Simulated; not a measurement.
`CC1=CC(C(F)(F)F)=[O+][Ti-]([OH])([Cl])([Cl])[O]1` + `[OH][Ti]([OH])([OH])[OH]` → `CC1=CC(C(F)(F)F)=[O+][Ti-]([OH])([OH])([OH])[O]1` + `[OH][Ti]([OH])([Cl])[Cl]`  (substitution at a C–O bond)

Calculated with an electronic-structure code (gas phase, PBE0-D4/def2-TZVP geometries, no zero-point term in ΔE). CBS: MP2 limit from def2 TZ/QZ plus the TZ coupled-cluster correction, frozen cores. DFT in def2-TZVPP. For Ti outer-core shells are correlated without core-valence functions, which leaves a few kJ/mol of doubt a bond. Scalar relativity is left out up to krypton. One conformer a species, not always the lowest.

`CC1=CC(C(F)(F)F)=[O+][Ti-]([OH])([Cl])([Cl])[O]1`:

Z-matrix (Å, degrees):
```
Ti
O 1 1.951
O 1 1.779 2 127.6
Cl 1 2.201 2 114.9 3 -156.9
C 1 2.997 2 17.2 3 -80.2
Cl 1 2.211 2 90.2 3 100.0
O 1 2.086 2 80.0 3 -73.3
H 1 2.435 2 122.4 3 -23.0
C 5 1.531 1 139.8 2 -4.9
C 5 1.367 1 99.7 2 177.1
C 7 1.254 1 134.9 2 -8.9
F 9 1.329 5 110.2 1 -56.9
F 9 1.330 5 110.0 1 62.7
F 9 1.334 5 111.9 1 -177.2
H 10 1.078 5 120.1 1 177.5
C 11 1.492 7 117.2 1 -173.3
H 16 1.088 11 112.4 7 179.9
H 16 1.093 11 108.7 7 58.2
H 16 1.093 11 109.2 7 -58.2
```

`[OH][Ti]([OH])([OH])[OH]`:

Z-matrix (Å, degrees):
```
Ti
O 1 1.801
O 1 1.801 2 110.0
O 1 1.801 2 108.5 3 -120.3
O 1 1.801 2 109.9 3 119.4
H 2 0.958 1 129.5 3 -107.1
H 3 0.958 1 129.5 2 -12.2
H 4 0.958 1 129.5 2 132.5
H 5 0.958 1 129.5 2 107.1
```

`CC1=CC(C(F)(F)F)=[O+][Ti-]([OH])([OH])([OH])[O]1`:

Cartesian coordinates in Å:
```
C 0.783 -2.780 1.029
C 0.398 -1.412 0.576
C 0.128 -0.394 1.511
C -0.224 0.859 1.070
C -0.516 1.967 2.087
F 0.320 2.989 1.906
F -0.388 1.552 3.348
F -1.760 2.419 1.929
O -0.346 1.248 -0.127
Ti -0.109 0.300 -1.931
O -1.414 -0.703 -2.678
O -0.561 1.927 -2.571
O 1.502 0.093 -2.725
O 0.329 -1.221 -0.662
H 0.812 -2.866 2.113
H 0.071 -3.501 0.620
H 1.762 -3.027 0.612
H 0.197 -0.595 2.568
H -2.046 -0.310 -3.284
H -0.768 2.703 -2.046
H 1.828 0.751 -3.344
```

`[OH][Ti]([OH])([Cl])[Cl]`:

Z-matrix (Å, degrees):
```
Ti
O 1 1.768
Cl 1 2.199 2 110.2
O 1 1.759 2 109.1 3 119.8
Cl 1 2.199 2 110.2 3 -120.4
H 2 0.959 1 133.7 3 -120.0
H 4 0.958 1 142.0 2 -179.9
```

```tsv
level	ΔE (eV)
ωB97X-V	-0.21
CCSD(T)/def2-SVP	-0.22
```

(1) What does CCSD(T)/CBS give? (An estimate is asked.)

Largest T1 diagnostic among the species: 0.024, so the coupled-cluster value is less sure than usual.

Results:

(1) Computed: -0.18 eV. The listed levels differ from it by -0.03, -0.04 eV.

At CCSD(T), def2-SVP lies −0.04 eV from the extrapolated value and def2-TZVPP −0.01 eV. The D4 term adds +0.03 eV with B3LYP and +0.02 eV with PBE0; it sums over pairs of atoms, weighted by their polarisabilities, and B3LYP, whose exchange is more repulsive, gets the larger term.

B3LYP here is the variant with VWN-RPA as its local correlation; programs differ in this.

CCSD(T)/CBS has its own doubt, a few kJ/mol and more with outer-core shells, so smaller differences from it don't rank the levels.

Wall-clock times of runs on species here (7 to 21 atoms): PBE0-D4/def2-TZVPP single point (4 runs), 2.4 to 4.3 s each on 4 to 11 threads, plus one NVIDIA H100 GPU for 2 of the runs; wB97X-V/def2-TZVPP single point (4 runs), 3.4 to 11 s each on 4 to 11 threads, plus one NVIDIA H100 GPU for 2 of the runs; CCSD(T)/def2-SVP single point (4 runs), 6 to 9.5 s each on 4 to 11 threads, plus one NVIDIA H100 GPU for 2 of the runs; PBE0-D4/def2-TZVP relaxation (4 runs), 21 to 40 s each on 4 to 11 threads, plus one NVIDIA H100 GPU for 2 of the runs; PBE0-D4/def2-TZVP vibrational analysis (2 runs), 2.1 to 2.2 min each on 4 threads; CCSD(T)/def2-TZVPP single point (4 runs), 1.7 to 4.4 min each on 4 to 11 threads, plus one NVIDIA H100 GPU for 2 of the runs. They ran on various AMD EPYC and Arm Neoverse processors. The hosts were shared, and the program was a development build.
